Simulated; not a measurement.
Results of a calculation; reference values are marked as such.
No40+, 62 electrons, occupied as [Kr] 4d10 4f14 5s2. Code: a radial shooting solver on a logarithmic mesh with Libxc functionals. Model: scalar-relativistic Kohn-Sham, LDA (Slater exchange, Perdew-Wang correlation), spin-unpolarised, spherical densities, point nucleus.

Radial electron density D(r) = 4 pi r^2 rho(r):

```
   r/bohr * D(r) (the largest magnitude, 205, reaches the edge; | marks zero)
0.0004929 |    *
0.0006368 |     *
0.0008225 |        *
 0.001063 |          *
 0.001373 |              *
 0.001773 |                  *
  0.00229 |                       *
 0.002958 |                             *
 0.003791 |                                  *
 0.004897 |                                      *
 0.006326 |                                        *
 0.008171 |                                       *
  0.01056 |                                     *
  0.01363 |                                  *
  0.01761 |                                    *
  0.02275 |                                          *
  0.02939 |                                                   *
  0.03796 |                                                      *
  0.04904 |                                                *
  0.06335 |                                          *
  0.08183 |                                               *
   0.1057 |                                                     *
   0.1365 |                                           *
   0.1764 |                                 *
    0.226 |                                    *
    0.292 |                                  *
   0.3771 |                   *
   0.4872 |      *
   0.6293 | *
   0.8129 *
     1.05 *
    1.356 *
```

D(r) has 4 maxima, at r = 0.00674, 0.0362, 0.104, 0.251 bohr, and minima at 0.0145, 0.0644, 0.184 bohr, inside which lie 1.81, 10.66, 30.56 electrons.

Timing: the run behind this took 0.17 s (wall time) on one thread (processor not recorded).
